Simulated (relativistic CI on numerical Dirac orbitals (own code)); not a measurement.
## Level scheme of Bk62+

These numbers are calculated, not measured: Dirac-Coulomb-Breit CI, separate exchange-only KLI orbitals for each configuration, model QED, unscaled Slater integrals (own radial code, finite nucleus).

Configuration list (outside the closed core [Ar] 3d10): 4s2.4p5, 4s2.4p4.4d, 4s.4p6, 4s2.4p4.4f, 4s.4p5.4d, 4s.4p5.4f, 4s2.4p3.4d.4f, 4s.4p4.4d2, 4p6.4d, 4p6.4f, 4s.4p4.4f2, 4p5.4d2, 4p4.4d3, 4p4.4d2.4f. Double excitations out of closed p, d and f shells are left out; levels of such configurations are missing from the list, as are those of other unlisted configurations, and high levels can miss mixing partners.

The lowest level is 4s2.4p5 2P°_3/2, with 100 % of that term; Hund's rules for 4s2.4p5 give 2P° with J = 3/2, in agreement.

| No. | Configuration | Term | J | E (Ry) | % | Next component (%) | Lifetime (s) |
| --- | --- | --- | --- | --- | --- | --- | --- |
| 1 | 4s2.4p5 | 2P° | 3/2 | 0.0000 | 100 |  |  |
| 2 | 4s2.4p4.4d | 4D | 3/2 | 17.0284 | 34 | 33 2D | 1.17e-10 |
| 3 | 4s2.4p4.4d | 4D | 5/2 | 17.4014 | 35 | 26 2F | 5.10e-11 |
| 4 | 4s2.4p4.4d | 4P | 1/2 | 17.4290 | 51 | 26 2P | 1.16e-11 |
| 5 | 4s2.4p4.4d | 2F | 7/2 | 17.5621 | 37 | 29 2G | 7.30e-03 |
| 6 | 4s2.4p4.4d | 2D | 3/2 | 18.5788 | 66 | 18 4F | 9.36e-11 |
| 7 | 4s2.4p4.4d | 2F | 7/2 | 23.0789 | 49 | 41 4D | 3.57e-07 |
| 8 | 4s2.4p4.4d | 4F | 9/2 | 23.2060 | 67 | 32 2G | 3.83e-07 |
| 9 | 4s2.4p4.4d | 2P | 1/2 | 23.6576 | 60 | 22 2S | 2.35e-12 |
| 10 | 4s2.4p4.4d | 2D | 5/2 | 24.6482 | 55 | 22 4P | 1.11e-10 |
| 11 | 4s2.4p4.4d | 2P | 3/2 | 25.2938 | 42 | 33 2D | 5.71e-13 |
| 12 | 4s2.4p4.4d | 2D | 5/2 | 25.6947 | 60 | 18 4D | 4.15e-13 |
| 13 | 4s2.4p5 | 2P° | 1/2 | 29.9226 | 99 |  | 1.10e-09 |
| 14 | 4s.4p6 | 2S | 1/2 | 42.6311 | 87 | 5 4s2.4p4.4d 4P | 1.92e-13 |
| 15 | 4s2.4p4.4f | 2F° | 5/2 | 44.0149 | 43 | 39 4F° | 1.19e-12 |
| 16 | 4s2.4p4.4f | 4D° | 3/2 | 44.2354 | 38 | 37 2D° | 1.16e-12 |
| 17 | 4s2.4p4.4f | 4F° | 7/2 | 44.4026 | 37 | 26 2G° | 1.07e-12 |
| 18 | 4s2.4p4.4f | 4D° | 1/2 | 44.4869 | 66 | 33 2P° | 1.15e-12 |
| 19 | 4s2.4p4.4f | 2G° | 9/2 | 44.5659 | 37 | 30 2H° | 9.33e-13 |
| 20 | 4s2.4p4.4f | 2F° | 5/2 | 45.5524 | 59 | 16 4G° | 1.01e-12 |
| 21 | 4s2.4p4.4f | 2G° | 9/2 | 46.0586 | 49 | 40 4F° | 1.56e-12 |
| 22 | 4s2.4p4.4f | 4G° | 11/2 | 46.1800 | 67 | 33 2H° | 1.43e-12 |
| 23 | 4s2.4p4.4d | 4D | 1/2 | 46.3925 | 80 | 15 2P | 7.28e-12 |
| 24 | 4s2.4p4.4f | 2D° | 3/2 | 46.5205 | 49 | 31 2P° | 1.79e-12 |
| 25 | 4s2.4p4.4f | 2F° | 7/2 | 46.8122 | 62 | 15 2G° | 1.78e-12 |
| 26 | 4s2.4p4.4d | 4F | 3/2 | 46.9467 | 35 | 31 4D | 4.17e-11 |
| 27 | 4s2.4p4.4f | 2D° | 5/2 | 47.0814 | 48 | 31 2F° | 1.74e-12 |
| 28 | 4s2.4p4.4d | 4F | 5/2 | 47.3090 | 49 | 37 2F | 4.32e-12 |
| 29 | 4s2.4p4.4d | 2G | 7/2 | 47.4246 | 59 | 25 2F | 2.45e-09 |
| 30 | 4s2.4p4.4f | 2F° | 7/2 | 47.5316 | 60 | 18 4D° | 1.52e-12 |
| 31 | 4s2.4p4.4d | 2D | 5/2 | 49.2351 | 45 | 29 2F | 8.44e-14 |
| 32 | 4s2.4p4.4d | 2P | 3/2 | 49.3443 | 39 | 29 2D | 8.41e-14 |
| 33 | 4s2.4p4.4d | 2P | 1/2 | 49.4796 | 32 | 30 2S | 5.38e-14 |
| 34 | 4s2.4p4.4d | 4D | 7/2 | 52.6630 | 46 | 37 4F | 1.39e-09 |
| 35 | 4s2.4p4.4d | 2P | 3/2 | 53.0692 | 50 | 20 4P | 6.25e-11 |
| 36 | 4s2.4p4.4d | 2F | 5/2 | 53.3078 | 46 | 19 4P | 1.10e-09 |
| 37 | 4s2.4p4.4d | 2G | 9/2 | 53.3508 | 67 | 32 4F | 1.72e-09 |
| 38 | 4s2.4p4.4d | 2D | 5/2 | 53.6007 | 52 | 31 4P | 1.03e-10 |
| 39 | 4s2.4p4.4d | 2F | 7/2 | 54.0476 | 73 | 15 4F | 1.79e-09 |
| 40 | 4s2.4p4.4d | 2D | 3/2 | 55.7959 | 63 | 17 2P | 3.56e-13 |
| 41 | 4s2.4p4.4d | 2P | 1/2 | 56.2193 | 63 | 32 2S | 2.67e-13 |
| 42 | 4s.4p5.4d | 4P° | 1/2 | 59.6670 | 89 | 9 4D° | 2.02e-13 |
| 43 | 4s.4p5.4d | 4P° | 3/2 | 60.2801 | 52 | 37 4D° | 1.92e-13 |
| 44 | 4s.4p5.4d | 4D° | 5/2 | 60.6726 | 42 | 27 4F° | 1.75e-13 |
| 45 | 4s.4p5.4d | 4F° | 7/2 | 60.7545 | 47 | 44 2F° | 1.86e-13 |

Energies count from the lowest computed level; ° marks odd parity; lifetimes are radiative, by E1, M1, E2, M2, E3 decay to levels of this space only.

The mean weight of the leading LS term, summed over parents, in these 45 levels is 55 %, and that of the leading jj configuration (from the same eigenvectors) 98 %, so jj coupling describes them better and the LS labels are nominal.

At this charge energies of transitions that change n are usually good to better than 1 %, and those within a shell (Δn = 0) to a few per cent.

LS names give the leading component of a level, which can be under half, so a name can repeat, a term be missing and a line seem to break the LS rules.

The run behind this took 2.3 s (wall time) on one thread of Intel Xeon Platinum 8259CL (Skylake/Cascade Lake). The host was shared, so the time is rough.
